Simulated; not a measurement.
Abstraction of Cl: C2H3ClSn + C2HF2 → C2H3Sn + C2HClF2

Gas-phase species: C2H3ClSn `C#[C][SnH2][Cl]`, singlet; C2HF2 `[CH]=C(F)F`, doublet; C2H3Sn `C#[C][SnH2]`, doublet; C2HClF2 `FC(F)=CCl`, singlet. A radical takes Cl: the energy is the difference in strength between the Sn–Cl bond broken and the C–Cl bond made.

Shapes, held fixed at every level: PBE0-D4/def2-TZVP. Programs: an electronic-structure code. Electronic energies: no zero-point or thermal term.

| level | kind | ΔE (kJ/mol) |
| --- | --- | --- |
| HF/def2-TZVPP | Hartree–Fock | +36.2 |
| PBE-D4/def2-TZVPP | GGA | -31.0 |
| r2SCAN-D4/def2-TZVPP | meta-GGA | -10.7 |
| B3LYP-D4/def2-TZVPP | global hybrid | -17.1 |
| BHLYP-D4/def2-TZVPP | global hybrid | -2.8 |
| r2SCAN0-D4/def2-TZVPP | global hybrid | -7.9 |
| wB97X-V/def2-TZVPP | range-separated hybrid | -12.9 |
| B2PLYP/def2-TZVPP | double hybrid | -15.5 |

B2PLYP/def2-TZVPP gives ΔE = -15.5 kJ/mol; the levels span -31.0 to +36.2. They disagree on the sign: 1 of 8 are positive. The median of the levels is -11.8. No measured value is set beside it here. Spin contamination: C2HF2 (⟨S²⟩ up to 0.90), C2H3Sn (⟨S²⟩ up to 0.79). Open shells run unrestricted. For atoms past krypton def2 sets carry core potentials with scalar relativity. Outer-core shells of Sn are correlated, in sets that cover them unevenly.

Cost: 35 timed runs behind this (inputs of 5 to 7 atoms) took 1.4 s to 2.2 min of wall time each (median 6 s), on 2 to 4 threads of Intel Xeon Platinum 8488C (where recorded), plus one NVIDIA H100 GPU for one of the runs. Some hosts and some GPUs were shared, and the program was a development build.
